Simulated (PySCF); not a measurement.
Ranking problems on computed properties.

Species are written as SMILES; each is one conformer at its optimised geometry, gas phase, non-relativistic unless stated; the electronic structure was computed with PySCF and density fitting.

Dipoles, sizes and rotational constants follow the conformer. The torsions of the flexible species, by atom-mapped SMILES:
- `[OH:1][Si:2]([OH:3])([OH:4])[OH:5]`: H–O1–Si2–O3 166°, H–O3–Si2–O1 -43°, H–O4–Si2–O1 -167°, H–O5–Si2–O1 -75°
- `[CH:1]#[C:2][C@H:3]([F:4])[C:5](=[CH2:6])[CH2:7][O:8][CH3:9]`: C2–C3–C5–C6 114°, C3–C5–C7–O8 -50°, C5–C7–O8–C9 179°
- `[O:1]=[C:2]1[CH2:3][CH2:4][C@@H:5]1[C@@H:6]1[CH2:7][C@@H:8]1[F:9]`: C4–C5–C6–C7 172°

The conformers of `O=C1OCCC(F)(F)O1`, `COC1OCCO1`, `CC#C[C@]1(F)CCOC1` and `O=C1C[C@@H]2C[C@H](F)[C@H]1C2` aren't listed.

(1) Rank by HOMO–LUMO gap, lowest first (PBE0/def2-SVPD at GFN2-xTB geometries).
A. `COC1OCCO1`
B. `F[C@H]1C[C@H]1[C@H]1CCC1=O`
C. `O1CCC(OC1=O)(F)F`
D. `[C@H](F)(C#C)C(COC)=C`
E. `[C@H]12C[C@@H](C[C@@H]2F)CC1=O`
F. `O[Si](O)(O)O`
G. `CC#C[C@]1(F)CCOC1`

(2) By how much do the two ends of that ranking differ?

(3) Rank by lowest singlet excitation, highest first (TDDFT PBE0/def2-SVPD at GFN2-xTB geometries).
A. `COC1OCCO1`
B. `O=C1CC[C@@H]1[C@@H]1C[C@@H]1F`
C. `CC#C[C@]1(F)CCOC1`
D. `O=C1OCCC(F)(F)O1`
E. `O=C1C[C@@H]2C[C@H](F)[C@H]1C2`
F. `O[Si](O)(O)O`

(4) Rank by HOMO energy, lowest first (PBE0/def2-SVPD at GFN2-xTB geometries).
A. `O=C1CC[C@@H]1[C@@H]1C[C@@H]1F`
B. `CC#C[C@]1(F)CCOC1`
C. `O[Si](O)(O)O`
D. `COC1OCCO1`

(5) Give the two extremes of that set in hartree.

(6) Rank by lowest triplet excitation (Tamm–Dancoff), highest first (TDA PBE0/def2-SVPD at GFN2-xTB geometries).
A. `C#C[C@H](F)C(=C)COC`
B. `COC1OCCO1`
C. `O=C1C[C@@H]2C[C@H](F)[C@H]1C2`
D. `CC#C[C@]1(F)CCOC1`
E. `O=C1OCCC(F)(F)O1`
F. `O=C1CC[C@@H]1[C@@H]1C[C@@H]1F`

(7) Give the two extremes of that set in kJ/mol.

(8) Rank by static isotropic polarisability, lowest first (PBE0/def2-SVPD at GFN2-xTB geometries).
A. `C#C[C@H](F)C(=C)COC`
B. `O[Si](O)(O)O`
C. `C1[C@H]2C[C@H]([C@@H](F)C2)C1=O`
D. `COC1OCCO1`
E. `O1CCC(F)(OC1=O)F`
F. `CC#C[C@]1(F)CCOC1`
G. `O=C1CC[C@@H]1[C@@H]1C[C@@H]1F`

(9) By how much do the two ends of that ranking differ?

## Answers

(1) B (6.30 eV), E (6.50 eV), D (7.48 eV), G (7.82 eV), A (8.36 eV), F (9.05 eV), C (9.34 eV).

(2) By 3.04 eV, between `O=C1OCCC(F)(F)O1` and `O=C1CC[C@@H]1[C@@H]1C[C@@H]1F`.

(3) F (7.77 eV), A (7.20 eV), D (6.92 eV), C (6.10 eV), E (4.29 eV), B (4.18 eV).

(4) C (-9.26 eV), D (-7.67 eV), B (-7.33 eV), A (-7.12 eV).

(5) `O[Si](O)(O)O`: -0.340 Eh; `O=C1CC[C@@H]1[C@@H]1C[C@@H]1F`: -0.262 Eh.

(6) B (7.08 eV), E (6.40 eV), D (5.28 eV), A (4.40 eV), C (3.72 eV), F (3.61 eV).

(7) `O=C1CC[C@@H]1[C@@H]1C[C@@H]1F`: 349 kJ/mol; `COC1OCCO1`: 684 kJ/mol.

(8) B (38.7 au), E (57.1 au), D (59.2 au), C (76.8 au), G (80.3 au), F (85.4 au), A (87.6 au).

(9) By 48.9 au, between `C#C[C@H](F)C(=C)COC` and `O[Si](O)(O)O`.

Time and hardware: 7 timed runs behind this (TDDFT PBE0/def2-SVPD; inputs of 9 to 18 atoms) took 12 to 72 s of wall time each (median 58 s), on one thread of various Arm Neoverse and Intel Xeon processors (where recorded). Some hosts were shared, so the times are rough.
